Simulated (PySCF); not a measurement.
Precursor series Zr OCH3-Br. Gas-phase values, no solvent. One relaxed conformer stands for each flexible species; it need not be the lowest.

Computed with B3LYP-D3(BJ)/def2-TZVP // r2SCAN-D4/def2-SVP (PySCF). All candidates: neutral, multiplicity 1. B3LYP has the VWN-RPA correlation part, as in Gaussian. 

| Quantity | Result |
|---|---|
| LUMO | -0.48 eV |
| HOMO | -7.52 eV |
| HOMO–LUMO gap | 7.04 eV |

Problem. Say which member has these values.
A) [Zr(OCH3)3(Br)]
B) [Zr(OCH3)(Br)3]
C) [Zr(OCH3)4]
D) [Zr(OCH3)2(Br)2]

Solution. A, [Zr(OCH3)3(Br)]. The others give [Zr(OCH3)4]: -0.11 eV, -7.28 eV, 7.17 eV; [Zr(OCH3)(Br)3]: -2.33 eV, -8.22 eV, 5.88 eV; [Zr(OCH3)2(Br)2]: -1.61 eV, -7.87 eV, 6.26 eV
